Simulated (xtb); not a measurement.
Here is a job for xtb.
```
$ xtb mol.xyz --gfn 1 --chrg 1 --uhf 1 --json

# file mol.xyz
2

Cl    -0.00000000    -0.00000000    -0.98043196
Cl     0.00000000     0.00000000     0.98043196
```

Q: Estimate the total energy that GFN1-xTB in xtb returns for this input.

A: -7.916537 Ha
